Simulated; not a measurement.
Coulomb parameter of the 6d shell of the hassium ion Hs3+ in the model configuration [Rn] 5f14 6d2.5 7s1 7p1.5, as a second difference U = [E(n + 0.5) + E(n - 0.5) - 2 E(n)] / (0.5)^2 with all orbitals relaxed. "Bare": the charge of the atom changes with n. "Screened": the 7p shell takes up the change at fixed total charge, which measures U(6d,6d) + U(7p,7p) - 2 U(6d,7p). All-electron calculation, Dirac Kohn-Sham, PBEsol, spin-unpolarised, spherical densities, finite nucleus; open shells are shared between the two j in proportion to 2j + 1; Fermi nuclear charge, rms radius 5.97 fm (estimated from 0.836 A^(1/3) + 0.57 fm). Program: a radial shooting solver on a logarithmic mesh with Libxc functionals.

case	configuration	E - E(n) (eV)
start	[Rn] 5f14 6d2.5 7s1 7p1.5	0.000
bare +0.5	[Rn] 5f14 6d3 7s1 7p1.5	-17.804
bare -0.5	[Rn] 5f14 6d2 7s1 7p1.5	20.692
screened +0.5	[Rn] 5f14 6d3 7s1 7p1	-6.621
screened -0.5	[Rn] 5f14 6d2 7s1 7p2	6.966

U(bare) = 11.555 eV, U(screened by 7p) = 1.380 eV, against the Slater integral F0(6d,6d) = 13.702 eV with frozen orbitals.

Run times: 5 timed runs behind this took 0.21 s of wall time each, on one thread (processor not recorded).
